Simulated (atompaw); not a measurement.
Al (Z = 13): PAW (atompaw) pseudisation with PBEsol, non-relativistic reference atom.

```
Element                 : Al
Generator               : atompaw 4.2.0.5
Type                    : PAW
Functional              : PBEsol
Relativity              : non-relativistic
Frozen core             : [Ne]
Valence charge          : 3
Reference configuration : 3s2 3p0 (charge +1)
Partial waves           : 3s (bound): rc 2.35 bohr; 3s channel at -0.15 Ry: rc 1.75 bohr; 3p (bound, empty): rc 2.35 bohr; 3p channel at 4.55 Ry: rc 2.35 bohr; 3d channel at 0.35 Ry: rc 2.35 bohr; 3d channel at 1.45 Ry: rc 2.35 bohr
Local potential         : troulliermartins scheme with l = 3 at 0.5 Ry, radius 2.30 bohr
Core correction         : smooth core density matched at 1.95 bohr
Augmentation charge     : sinc compensation charge, radius 2.10 bohr; PAW radius 2.35 bohr; waves and projectors: custom rrkj gramschmidtortho
```

What the tests gave:

```
Cutoffs needed                                           : 6 Ry and 6 Ry (the cutoffs (Ry, on a coarse ladder) from which the occupation-weighted sum of valence levels, in a spherical-Bessel basis at the reference potential, stays within 10 and 1 mRy of its value at 400 Ry)
Ghost test                                               : no extra level below or beside the all-electron valence levels (s, p, d, f tested) (spherical-Bessel basis up to 400 Ry, 20 bohr box)
Lowest eigenvalue of the overlap operator                : 0.17 (s channel)
Overlap eigenvalues printed by atompaw (projector basis) : 0.303, 0.386, 0.398, 4.28, 5.3, 16.6
Share of each valence orbital outside the PAW sphere     : 3s 46 %, 3p 65 %
```

Generation and tests took about 0.67 s on one core of a shared server CPU.
